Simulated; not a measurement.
Consider the homolysis of the B–O bond: `BOC(C)C` → `[BH2]`• + `CC(C)[O]`•.

Gas-phase electronic energies from the program, PBE0-D4/def2-TZVP geometries. CCSD(T)/CBS adds triple-zeta CCSD(T) − MP2 to the extrapolated MP2 energy (def2 sets, frozen cores). This one scheme is used for every species. DFT in def2-TZVPP. Open shells (•) are unrestricted, without spin–orbit coupling. One conformer a species, not always the lowest.

```
    species  r2SCAN-D4 energy (Eh)
  `BOC(C)C`             -219.79516
   `[BH2]`•              -25.91692
`CC(C)[O]`•             -193.65448
```

(1) Work out ΔE.

Largest T1 diagnostic among the species: 0.017.

## Answers

(1) ΔE = (-25.91692) + (-193.65448) − (-219.79516) = 0.22376 Eh = +6.09 eV. CCSD(T)/CBS gives +6.49 eV.

Leaving LDA and LC-ωPBE aside and taking each functional with its dispersion term where it has one, the values, not all of them listed here, spread over 0.39 eV, from r2SCAN0-D4 to ωB97M-V. LDA lies +0.89 eV from PBE without D4, its usual overbinding. In def2-TZVPP, CCSD(T) changes the Hartree–Fock value by +1.57 eV (the triples alone add +0.13 eV) and MP2 changes it by +1.94 eV; breaking electron pairs costs correlation energy, which Hartree–Fock lacks.

Wall-clock times of runs on species here (3 to 14 atoms): LC-wPBE/def2-TZVPP single point, 0.81 s on 2 threads; CCSD(T)/def2-TZVPP single point (3 runs), 1.4 s to 9.3 min each on 2 to 4 threads. The processor was AMD EPYC 7R13 (where recorded). Some hosts were shared with other jobs. The program was a development build.
